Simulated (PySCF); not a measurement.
Species: 1,1-difluorotetramethylcyclopropane, C7H12F2.
Z-matrix (Å and degrees, PBE0-D3(BJ)/def2-SVP geometry), rows numbered from 1:
```
C 
C   1  1.5111
C   2  1.5112  1  113.36
C   2  1.5625  1  118.82  3   146.77
C   4  1.5112  2  118.76  1     0.05
C   4  1.5113  2  118.78  1  -144.91
C   4  1.4871  2   58.31  1   107.60
F   7  1.3433  2  119.55  4  -110.52
F   7  1.3434  2  119.60  4   110.54
H   1  1.1017  2  110.61  3   -67.65
H   1  1.0964  2  112.90  3   170.87
H   1  1.1012  2  109.97  3    51.10
H   3  1.1017  2  110.66  1    67.79
H   3  1.1012  2  109.93  1   -50.98
H   3  1.0964  2  112.87  1  -170.69
H   5  1.1013  4  109.93  2   162.36
H   5  1.1016  4  110.65  2   -78.87
H   5  1.0965  4  112.87  2    42.69
H   6  1.0965  4  112.86  2   -42.93
H   6  1.1016  4  110.70  2    78.66
H   6  1.1013  4  109.91  2  -162.54
```

Computed with PySCF at PBE0/pcSseg-1, non-relativistic, on one gas-phase PBE0-D3(BJ)/def2-SVP geometry that isn't relaxed in the solvent. The solvent is an IEF-PCM continuum (Bondi radii, 1.10 Å for H, scaled by 1.2). Specific hydrogen bonds and non-electrostatic terms are outside this model.

Gas phase at PBE0/pcSseg-1: HOMO -7.62 eV, LUMO 1.18 eV, dipole 2.21 D.

**Question.** What does the continuum do to the energy, the frontier levels and the dipole at PBE0/pcSseg-1 in chloroform, methanol and acetonitrile?

**Answer.** 
```csv
solvent,ε,E(solvent) − E(gas) (kJ/mol),polarisation term (kJ/mol),distortion of the solute (kJ/mol),HOMO (eV),LUMO (eV),dipole (D)
chloroform,4.711,-8.02,-8.72,0.70,-7.59,1.37,2.62
methanol,32.61,-10.89,-12.24,1.35,-7.59,1.43,2.78
acetonitrile,35.69,-10.94,-12.30,1.36,-7.59,1.43,2.79
```

The first energy column is the sum of the next two and covers electrostatics alone. From chloroform to acetonitrile the lowering changes by a factor 1.36, Onsager's factor (ε − 1)/(2ε + 1) by 1.35 and ε itself by 7.6.

**Question.** Which radius a makes the point-dipole formula ΔE = −[(ε − 1)/(2ε + 1)]·μ²/a³ give the value in acetonitrile, with the gas-phase dipole?

**Answer.** μ = 0.870 au and |ΔE| = 0.00417 Eh give a = 2.35 Å; the farthest nucleus lies 2.83 Å from the centroid of the nuclei, so such a sphere wouldn't even hold the nuclei. The formula assumes a rigid point dipole at the centre of a sphere.

**Question.** Which IAO charges (PBE0/pcSseg-1) respond most in acetonitrile (means over atoms taken as equivalent)?

**Answer.** 
| atoms | environment | gas (e) | solvent (e) | change |
| --- | --- | --- | --- | --- |
| F8/F9 | fluorine of a CF2 group | -0.289 | -0.297 | -0.008 |
| C7 | CF2 carbon | +0.545 | +0.537 | -0.008 |
| C1/C3/C5/C6 | methyl carbon | -0.408 | -0.413 | -0.005 |
| H10 (×12) | methyl hydrogen | +0.142 | +0.145 | +0.003 |
| C2/C4 | three-membered-ring carbon | -0.020 | -0.017 | +0.003 |

**Question.** Which Mayer bond orders change most in acetonitrile?

**Answer.** 
```json
{"bond": "C7–F9", "length (Å)": "1.343", "gas": "0.964", "solvent": "0.953", "change": "-0.011"}
{"bond": "C7–F8", "length (Å)": "1.343", "gas": "0.963", "solvent": "0.953", "change": "-0.010"}
{"bond": "C2–C4", "length (Å)": "1.563", "gas": "0.736", "solvent": "0.731", "change": "-0.005"}
{"bond": "C4–C7", "length (Å)": "1.487", "gas": "0.888", "solvent": "0.893", "change": "+0.005"}
{"bond": "C7–C2", "length (Å)": "1.487", "gas": "0.888", "solvent": "0.893", "change": "+0.005"}
{"bond": "C1–C2", "length (Å)": "1.511", "gas": "1.056", "solvent": "1.058", "change": "+0.002"}
{"bond": "C4–C5", "length (Å)": "1.511", "gas": "1.056", "solvent": "1.058", "change": "+0.002"}
{"bond": "C1–H10", "length (Å)": "1.102", "gas": "0.959", "solvent": "0.957", "change": "-0.002"}
```

Time: 35 s. Hardware: x86-64 server, one thread, on a shared host. This is the whole shielding run at PBE0/pcSseg-1 in acetonitrile, SCF included.
